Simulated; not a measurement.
Coulomb parameter of the 4f shell of the holmium ion Ho3+ in the model configuration [Xe] 4f9 6s1, as a second difference U = [E(n + 1) + E(n - 1) - 2 E(n)] / (1)^2 with all orbitals relaxed. "Bare": the charge of the atom changes with n. "Screened": the 6s shell takes up the change at fixed total charge, which measures U(4f,4f) + U(6s,6s) - 2 U(4f,6s). Calculated with a radial shooting solver on a logarithmic mesh with Libxc functionals: scalar-relativistic Kohn-Sham, PBEsol, spin-unpolarised, spherical densities, finite nucleus; Fermi nuclear charge, rms radius 5.2022 fm. Estimate both.

Answer. U(bare) = 20.760 eV, U(screened by 6s) = 8.727 eV, against the Slater integral F0(4f,4f) = 33.759 eV with frozen orbitals.

Cost: 5 timed runs behind this took 0.13 to 0.16 s of wall time each (median 0.15 s), on one thread (processor not recorded).
